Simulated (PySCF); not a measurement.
PySCF was given this input, which runs NO⁻ as a closed-shell singlet. The ion's ground state is a triplet, like that of isoelectronic O₂, so the energy and levels are those of an excited state:
```python
from pyscf import gto, scf, dft, solvent

mol = gto.Mole()
mol.atom = '''
    N    -0.00000000   -0.00000000   -0.69049314
    O     0.00000000    0.00000000    0.60418149
'''
mol.basis = '6-31g'
mol.charge = -1
mol.verbose = 3
mol.build()

mf = dft.RKS(mol)
mf.xc = 'm062x'
mf = mf.PCM()
mf.with_solvent.method = 'IEF-PCM'
mf.with_solvent.eps = 78.3553
mf.with_solvent.vdw_scale = 1.4
mf.kernel()
```

Question: What does this run give for the total energy, number of basis functions, HOMO-LUMO gap, HOMO energy?

Answer: 
| Property | Result |
|---|---|
| total energy | -129.8295 Eh |
| number of basis functions | 18 |
| HOMO-LUMO gap | 5.24 eV |
| HOMO energy | -2.81 eV |
